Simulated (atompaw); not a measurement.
Cutoff test, rhenium (Re), PAW (atompaw)

atompaw 4.2.0.5 input, output lines left out:

```
Re 75
GGA-PBESOL scalarrelativistic loggrid 2001 logderivrange -8 5 326
6 6 5 4 0 0
6 1 0
5 2 5
0 0 0
c
c
c
c
v
v
c
c
c
v
v
c
c
v
c
2
2.45 2.45 2.35 2.00
n
n
y
3.7
n
custom polynom vanderbiltortho sinc
bessel
1.55
1.60
1.75
2.45
2.45
2.45
```

The pseudo-atom Hamiltonian at the reference potential is diagonalised in spherical Bessel functions j_l(qr) that vanish at 20 bohr, with q² up to the cutoff. All-electron valence levels (Ry): 5s -6.2689, 6s -0.4396, 5p -3.4568, 6p -0.0945, 5d -0.3968.

Problem. How do the lowest levels (Ry) of each channel move with the cutoff, and are there ghosts?

Solution.

| cutoff (Ry) | s #1 | s #2 | p #1 | p #2 | p #3 | d #1 | f #1 | f #2 | Σ f·Δε (mRy) |
| --- | --- | --- | --- | --- | --- | --- | --- | --- | --- |
| 8 | -5.8681 | -0.3707 | -1.2980 | -0.0809 | 0.0533 | -0.2268 | 0.1118 | 0.2349 | 14742.1 |
| 12 | -6.1903 | -0.4248 | -3.0719 | -0.0943 | 0.0511 | -0.3867 | 0.1118 | 0.2349 | 2546.6 |
| 21 | -6.2678 | -0.4393 | -3.4508 | -0.0945 | 0.0510 | -0.3960 | 0.1118 | 0.2349 | 42.9 |
| 30 | -6.2681 | -0.4394 | -3.4551 | -0.0945 | 0.0510 | -0.3967 | 0.1118 | 0.2349 | 12.4 |
| 45 | -6.2688 | -0.4396 | -3.4567 | -0.0945 | 0.0510 | -0.3968 | 0.1118 | 0.2349 | 0.9 |
| 55 | -6.2688 | -0.4396 | -3.4567 | -0.0945 | 0.0510 | -0.3968 | 0.1118 | 0.2349 | 0.5 |
| 400 | -6.2689 | -0.4396 | -3.4568 | -0.0945 | 0.0510 | -0.3968 | 0.1118 | 0.2349 | 0.0 |

Result: no extra level below or beside the all-electron valence levels (s, p, d, f tested); 10 mRy is reached at 35 Ry and 1 mRy at 45 Ry.

Run time: the atompaw run behind this took 13 s of wall time on one thread (processor not recorded).
